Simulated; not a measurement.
Values are calculated unless marked as measured or tabulated.
Exchange energies: the exact (Fock) value of the Kohn-Sham orbitals and density-functional approximations, as 100 (|E| - |E exact|)/|E exact|, negative where the magnitude is too small. Species: Rn [Rn]; Fr+ [Rn]; Ra [Rn] 7s2; Og [Rn] 5f14 6d10 7s2 7p6. Code: a radial shooting solver on a logarithmic mesh with Libxc functionals. Model: non-relativistic Kohn-Sham, r2SCAN, spin-polarised, spherical densities, point nucleus; meta-GGA in the generalised Kohn-Sham scheme. Every spin shell is full or empty, so the densities are truly spherical. Functionals are evaluated on that one density, not self-consistently.

functional,Rn,Fr+,Ra,Og
exact (hartree),-387.410,-394.297,-401.334,-645.786
LDA,-3.73,-3.72,-3.70,-3.23
B88,+0.01,+0.01,+0.01,0.00
revPBE,-0.31,-0.31,-0.31,-0.31
PW86,-0.46,-0.47,-0.46,-0.55
AM05,-3.55,-3.54,-3.52,-3.10
G96,+0.42,+0.42,+0.42,+0.44
APBE,+0.18,+0.18,+0.18,+0.13
revTPSS,-0.94,-0.94,-0.94,-0.91
r2SCAN,-0.22,-0.23,-0.24,-0.30
MS2,-0.71,-0.71,-0.71,-0.72
Tao-Mo,-0.88,-0.88,-0.88,-0.85
TASK,-1.80,-1.79,-1.80,-1.61

Cost: 4 timed runs behind this took 0.23 to 0.32 s of wall time each, on one thread (processor not recorded).
